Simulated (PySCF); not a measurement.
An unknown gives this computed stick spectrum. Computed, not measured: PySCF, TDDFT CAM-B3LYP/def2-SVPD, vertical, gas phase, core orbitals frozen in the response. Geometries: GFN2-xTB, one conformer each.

| state | E (eV) | f |
| --- | --- | --- |
| S1 | 5.85 | 0.0012 |
| S2 | 7.40 | 0.045 |
| S3 | 8.39 | 0.0018 |
| S4 | 8.40 | 0.061 |
| S5 | 8.71 | 0.0081 |
| S6 | 8.83 | 0.098 |
| S7 | 8.92 | 0.028 |
| S8 | 9.00 | 0.0004 |

Triplets computed (Tamm–Dancoff): 5.33, 6.31, 7.21 eV.

**Question.** Which structure fits? All have the formula C5H10O2.
A. `COCOC1CC1`
B. `CC(C)(C)C(=O)O`
C. `COCCCC=O`

**Answer.** B. Its S1 lies at 5.85 eV; the nearest of the others has S1 at 4.39 eV. S1 is HOMO→LUMO+1 (94%). S1 has the pattern of n→π* at C=O. At the same level the other candidates give, for their lowest levels:
- `COCCCC=O`: 4.39 eV (f 0.000); 7.02 eV (f 0.001); 7.16 eV (f 0.008); 7.31 eV (f 0.038); 8.02 eV (f 0.048); T1 3.80 eV; HOMO -8.83, LUMO 0.54 eV
- `COCOC1CC1`: 7.60 eV (f 0.010); 7.77 eV (f 0.006); 7.94 eV (f 0.010); 8.15 eV (f 0.018); 8.24 eV (f 0.024); T1 7.47 eV; HOMO -8.97, LUMO 1.44 eV

The values belong to the conformer `[CH3:1][C:2]([CH3:3])([CH3:4])[C:5](=[O:6])[OH:7]`: C1–C2–C5–O6 0°, H–O7–C5–C2 180°.

Cost: 3 timed runs behind this (TDDFT CAM-B3LYP/def2-SVPD; inputs of 17 atoms) needed 54 to 88 s of wall time each, on one thread of Intel Xeon Platinum 8259CL (where recorded). Some hosts were shared, so the times are rough.
